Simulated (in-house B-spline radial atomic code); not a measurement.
Successive ionisation energies of lawrencium; each step leads to the configuration of the next row (after the last: [Kr] 4d10 4f5/2(5)). Dirac energy differences include first-order Breit, QED and recoil terms. NIST's values go from ground level to ground level; the uncertainty of those that are theory runs from under 0.1 % in few-electron ions to several per cent in heavy many-electron ones. Computed with an all-electron radial atomic-structure program (B-spline basis): Dirac-Hartree-Fock, jj configuration that fills j = l - 1/2 first, finite nuclei.

A number in brackets counts the electrons of a j subshell.

```csv
ion,configuration,ionisation energy (eV),tabulated value (eV),computed minus tabulated (eV),highest orbital,largest mean radius (bohr)
Lr43+,[Kr] 4d10 4f14,2168.6,2010,158.6,4f7/2,0.29605
Lr44+,[Kr] 4d10 4f5/2(6) 4f7/2(7),2247.1,2100,147.1,4f7/2,0.29446
Lr45+,[Kr] 4d10 4f5/2(6) 4f7/2(6),2326.5,2190,136.5,4f7/2,0.29287
Lr46+,[Kr] 4d10 4f5/2(6) 4f7/2(5),2407.0,2290,117.0,4f7/2,0.29129
Lr47+,[Kr] 4d10 4f5/2(6) 4f7/2(4),2488.5,2380,108.5,4f7/2,0.28975
Lr48+,[Kr] 4d10 4f5/2(6) 4f7/2(3),?,?,?,?,?
Lr49+,[Kr] 4d10 4f5/2(6) 4f7/2(2),?,?,?,?,?
Lr50+,[Kr] 4d10 4f5/2(6) 4f7/2(1),2739.1,2670,69.1,4f7/2,0.28608
Lr51+,[Kr] 4d10 4f5/2(6),2860.9,2780,80.9,4f5/2,0.28486
```

(1) Fill in the row of Lr48+.

(2) Fill in the row of Lr49+.

Results:

(1) ionisation energy (eV): 2571.1; tabulated value (eV): 2470; computed minus tabulated (eV): 101.1; highest orbital: 4f7/2; largest mean radius (bohr): 0.28853.

(2) ionisation energy (eV): 2654.6; tabulated value (eV): 2570; computed minus tabulated (eV): 84.6; highest orbital: 4f7/2; largest mean radius (bohr): 0.2873.

Cost: 10 timed runs behind this took 0.62 to 2 s of wall time each (median 0.9 s), on one thread (processor not recorded).
